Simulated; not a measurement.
All-electron atom: the actinium ion Ac+ in [Rn] 7s1 7p1 (not the ground configuration).

Calculated with a radial shooting solver on a logarithmic mesh with Libxc functionals: scalar-relativistic Kohn-Sham, LDA (Slater exchange, Perdew-Wang correlation), spin-polarised, spherical densities, point nucleus; open shells are filled with parallel spins first (spin-orbit coupling, left out, can overturn this in heavy ions).

Energy parts (Ry):
part                        energy
total                  -51380.9861
kinetic                 59685.8567
electron-nucleus      -129419.1922
Hartree                 19215.5027
exchange-correlation     -863.1533

Orbitals (lengths in bohr, moments of r in powers of bohr; <r^-3> diverges for s and p1/2):
\begin{tabular}{lrrrrrr}
orbital & occ. & eigenvalue (Ry) & <r> & <1/r> & <r^2> & <r^-3> \\ \hline
1s up & 1 & -7868.211 & 0.01432 & 115.9 & 0.0002870 & - \\
1s down & 1 & -7868.210 & 0.01432 & 115.9 & 0.0002870 & - \\
2s up & 1 & -1453.129 & 0.06019 & 27.29 & 0.004308 & - \\
2s down & 1 & -1453.129 & 0.06019 & 27.29 & 0.004308 & - \\
2p up & 3 & -1220.264 & 0.05564 & 23.15 & 0.003793 & 41300 \\
2p down & 3 & -1220.264 & 0.05564 & 23.15 & 0.003793 & 41300 \\
3s up & 1 & -362.8037 & 0.1553 & 10.08 & 0.02762 & - \\
3s down & 1 & -362.8031 & 0.1553 & 10.08 & 0.02762 & - \\
3p up & 3 & -297.6308 & 0.1588 & 8.905 & 0.02928 & 9888 \\
3p down & 3 & -297.6302 & 0.1588 & 8.905 & 0.02928 & 9888 \\
3d up & 5 & -238.2541 & 0.1443 & 8.295 & 0.02432 & 1131 \\
3d down & 5 & -238.2535 & 0.1443 & 8.295 & 0.02432 & 1131 \\
4s up & 1 & -90.54875 & 0.3378 & 4.385 & 0.1288 & - \\
4s down & 1 & -90.54781 & 0.3378 & 4.385 & 0.1288 & - \\
4p up & 3 & -69.23852 & 0.3628 & 3.883 & 0.1494 & 2553 \\
4p down & 3 & -69.23750 & 0.3628 & 3.883 & 0.1494 & 2553 \\
4d up & 5 & -46.85163 & 0.3775 & 3.506 & 0.1641 & 263.9 \\
4d down & 5 & -46.85052 & 0.3775 & 3.506 & 0.1641 & 263.9 \\
4f up & 7 & -22.74874 & 0.3788 & 3.154 & 0.1688 & 57.71 \\
4f down & 7 & -22.74759 & 0.3788 & 3.154 & 0.1688 & 57.71 \\
5s up & 1 & -19.94136 & 0.7135 & 1.948 & 0.5690 & - \\
5s down & 1 & -19.93910 & 0.7135 & 1.948 & 0.5690 & - \\
5p up & 3 & -13.49025 & 0.8046 & 1.682 & 0.7267 & 575.7 \\
5p down & 3 & -13.48755 & 0.8045 & 1.682 & 0.7266 & 575.8 \\
5d up & 5 & -6.51307 & 0.9610 & 1.372 & 1.050 & 46.78 \\
5d down & 5 & -6.50912 & 0.9608 & 1.373 & 1.050 & 46.80 \\
6s up & 1 & -3.61478 & 1.592 & 0.8235 & 2.829 & - \\
6s down & 1 & -3.60622 & 1.590 & 0.8243 & 2.821 & - \\
6p up & 3 & -2.08881 & 1.954 & 0.6592 & 4.292 & 91.78 \\
6p down & 3 & -2.07404 & 1.942 & 0.6628 & 4.233 & 92.83 \\
7s up & 1 & -0.77349 & 3.860 & 0.3254 & 16.59 & - \\
7s down & 0 & -0.70074 & 3.851 & 0.3284 & 16.59 & - \\
7p up & 1 & -0.48282 & 4.921 & 0.2537 & 26.95 & 13.09 \\
7p down & 0 & -0.41403 & 5.103 & 0.2445 & 29.14 & 11.87 \\
\end{tabular}

The highest occupied level is 7p up at -6.569 eV. The configuration is held as typed, so some empty levels lie below it. Summed over all electrons, <r^2> = 96.42 bohr^2, which gives a Langevin (diamagnetic) susceptibility term of -76.4 x 10^-6 cm^3/mol. Spin moment in Bohr magnetons: 2. The density falls to 0.001 e/bohr^3 at r = 5.38 bohr.

Run time: the calculation behind this took 0.37 s (wall time) on one thread (processor not recorded).
